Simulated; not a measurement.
Several starts with the same atoms were relaxed. [BiF2]+. Multiplicity 1 throughout.

Calculation: PBE/def2-TZVP with def2 ECPs, restricted as run.

```tsv
	start	first stationary point	final structure	point group	ΔE (kcal/mol)
A	bent 90	minimum	same bonds, bent, 96°	C2v	0.0
B	linear	saddle of order 2 (D∞h; linear; against the end: Bi–F 2.05 against 1.97 Å; sorted bond angles differing by up to 84°)	same bonds, bent, 96°	C2v	0.0
C	bent 120	minimum	same bonds, bent, 96°	C2v	0.0
D	bent 150	minimum	same bonds, bent, 96°	C2v	0.0
```

A symmetric start tends to keep its symmetry and may stop on a saddle point; such points were followed down their imaginary modes. ΔE is the electronic energy of the final structure above the lowest one found. Bonds are judged by distance (1.2 times the sum of covalent radii, 1.32 for bridging hydrogen, 1.5 where pieces are held stiffly; atoms across a flat four-ring of two O, N, S or halogen bridges, and doubly bridged s-block atoms, are not joined). These are local relaxations, not a global search.
Spin–orbit coupling is left out, which matters for heavy atoms.
